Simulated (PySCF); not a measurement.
**Two-component Hartree-Fock for Bh⁷¹⁺ (bohrium, charge +71)**

Start: [Kr]. Calculated with PySCF 2.14 in an even-tempered Gaussian basis (15 s from 15 bohr⁻², ratio 2.8; 14 p from 19 bohr⁻², ratio 2.8; 9 d from 34 bohr⁻², ratio 2.8; 4 f from 83 bohr⁻², ratio 3): generalised Hartree-Fock with the X2C-1e Hamiltonian and a Gaussian nucleus; spin-orbit coupling (SO) screened by Boettger's factors.

```json
{"spinor shell": "1s1/2", "electrons": "2", "ε, screened SO (eV)": "-174622.4", "weight of nominal j (screened SO)": "1.000", "rms radius, screened SO (bohr)": "0.0118"}
{"spinor shell": "2s1/2", "electrons": "2", "ε, screened SO (eV)": "-38687.9", "weight of nominal j (screened SO)": "1.000", "rms radius, screened SO (bohr)": "0.0483"}
{"spinor shell": "2p1/2", "electrons": "2", "ε, screened SO (eV)": "-37661.0", "weight of nominal j (screened SO)": "1.000", "rms radius, screened SO (bohr)": "0.0397"}
{"spinor shell": "2p3/2", "electrons": "4", "ε, screened SO (eV)": "-29277.8", "weight of nominal j (screened SO)": "1.000", "rms radius, screened SO (bohr)": "0.0514"}
{"spinor shell": "3s1/2", "electrons": "2", "ε, screened SO (eV)": "-13577.6", "weight of nominal j (screened SO)": "1.000", "rms radius, screened SO (bohr)": "0.123"}
{"spinor shell": "3p1/2", "electrons": "2", "ε, screened SO (eV)": "-13121.8", "weight of nominal j (screened SO)": "1.000", "rms radius, screened SO (bohr)": "0.116"}
{"spinor shell": "3p3/2", "electrons": "4", "ε, screened SO (eV)": "-11022.1", "weight of nominal j (screened SO)": "1.000", "rms radius, screened SO (bohr)": "0.137"}
{"spinor shell": "3d3/2", "electrons": "4", "ε, screened SO (eV)": "-10361.9", "weight of nominal j (screened SO)": "1.000", "rms radius, screened SO (bohr)": "0.117"}
{"spinor shell": "3d5/2", "electrons": "6", "ε, screened SO (eV)": "-9976.4", "weight of nominal j (screened SO)": "1.000", "rms radius, screened SO (bohr)": "0.123"}
{"spinor shell": "4s1/2", "electrons": "2", "ε, screened SO (eV)": "-6448.1", "weight of nominal j (screened SO)": "1.000", "rms radius, screened SO (bohr)": "0.258"}
{"spinor shell": "4p1/2", "electrons": "2", "ε, screened SO (eV)": "-6248.3", "weight of nominal j (screened SO)": "1.000", "rms radius, screened SO (bohr)": "0.249"}
```

(1) Where does 4p3/2 lie, and what is the 4p spin-orbit splitting (screened SO)?

```csv
quantity,screened SO
E (hartree),-37119.13251
M_J,0
⟨J²⟩,0.000
⟨L²⟩,0.452
⟨S²⟩,0.452
```

Breit and QED terms are absent; they matter most for the inner s and p1/2 levels.

Densities and radii are taken from the X2C orbitals without a picture-change correction, which distorts them close to the nucleus.

Answers

(1) At -5538.2 eV, 710.04 eV above 4p1/2.
